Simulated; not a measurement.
Which is lower?

The two ends of one reaction step of CH8ClNSi, closed shell (PBE0-D4/def2-TZVP).

A:

```tsv
atom	x (Å)	y (Å)	z (Å)
Si1	-1.2433	0.8670	-0.5827
H2	0.2561	-1.5206	2.7139
H3	-0.8072	1.9637	-1.4747
H4	-2.5839	0.3323	-0.9040
Cl5	-1.3965	1.7349	1.2976
H6	-0.0777	-0.9005	2.4646
N7	-0.1253	-0.4047	-0.6887
C8	1.3112	-0.2300	-0.6075
H9	-0.4361	-1.3253	-0.4194
H10	1.5801	0.7557	-0.9944
H11	1.8279	-0.9725	-1.2213
H12	1.6947	-0.3000	0.4167
```

B:

```
atom    x (Å)    y (Å)    z (Å)
 Si1  -1.1838   0.9217   0.4101
  H2  -0.2274   0.8901   1.5413
  H3  -0.6699   1.4031  -0.8935
  H4  -2.2517  -0.1054   0.3879
 Cl5  -2.3401   2.6153   0.9771
  H6  -0.0511  -1.5971   0.5195
  N7   0.0654  -0.8911  -0.1990
  C8   1.4764  -0.5720  -0.3902
  H9  -0.3383  -1.2678  -1.0496
 H10   1.8740  -0.1597   0.5382
 H11   1.5633   0.1968  -1.1594
 H12   2.0832  -1.4338  -0.6822
```

Basis: def2-TZVPP; cores frozen in the correlated methods. B3LYP uses VWN-RPA correlation.

**Question.** Which structure is lower at CCSD(T), and by how much? (Judge from chemistry; the value comes from the calculation.)

**Answer.** Computed: A, by 3.23 kcal/mol (electronic energy, against the other). By their contacts, A is a complex of CH₆ClNSi ([CH3][NH][SiH2][Cl]) + H₂ and B is a complex of SiH₃Cl ([SiH3][Cl]) + CH₅N ([CH3][NH2]).

**Question.** Do the other methods give the same order? (A judgement: the text doesn't fix the answer.)

**Answer.** By the calculation: Not all: SPW92 gives the other order.

```json
{"method": "SPW92", "E(B) − E(A) (kcal/mol)": "-1.56"}
{"method": "PBE-D4", "E(B) − E(A) (kcal/mol)": "2.26"}
{"method": "BLYP-D4", "E(B) − E(A) (kcal/mol)": "5.24"}
{"method": "r2SCAN-D4", "E(B) − E(A) (kcal/mol)": "3.31"}
{"method": "B97M-V", "E(B) − E(A) (kcal/mol)": "3.28"}
{"method": "PBE0-D4", "E(B) − E(A) (kcal/mol)": "1.85"}
{"method": "B3LYP-D4", "E(B) − E(A) (kcal/mol)": "4.56"}
{"method": "r2SCAN0-D4", "E(B) − E(A) (kcal/mol)": "2.75"}
{"method": "BHLYP-D4", "E(B) − E(A) (kcal/mol)": "4.09"}
{"method": "CAM-B3LYP-D4", "E(B) − E(A) (kcal/mol)": "3.99"}
{"method": "wB97X-V", "E(B) − E(A) (kcal/mol)": "3.06"}
{"method": "wB97M-V", "E(B) − E(A) (kcal/mol)": "3.08"}
{"method": "B2PLYP", "E(B) − E(A) (kcal/mol)": "4.29"}
{"method": "PBE-QIDH", "E(B) − E(A) (kcal/mol)": "2.28"}
{"method": "RPA on PBE", "E(B) − E(A) (kcal/mol)": "3.24"}
{"method": "HF", "E(B) − E(A) (kcal/mol)": "5.66"}
{"method": "MP2", "E(B) − E(A) (kcal/mol)": "4.51"}
{"method": "CCSD", "E(B) − E(A) (kcal/mol)": "3.20"}
{"method": "CCSD(T)", "E(B) − E(A) (kcal/mol)": "3.23"}
```

The T1 diagnostic stays at or below 0.010.

Labels in which every atom is bracketed show which atoms are joined, not bond orders.

For scale, one of the runs: CCSD(T)/def2-TZVPP, 258 basis functions (an equivalent command: `dft run in.yaml --threads 4`). Hardware: 4 CPU threads, shared host. Wall time 2.2 min; peak host memory 5.7 GiB.
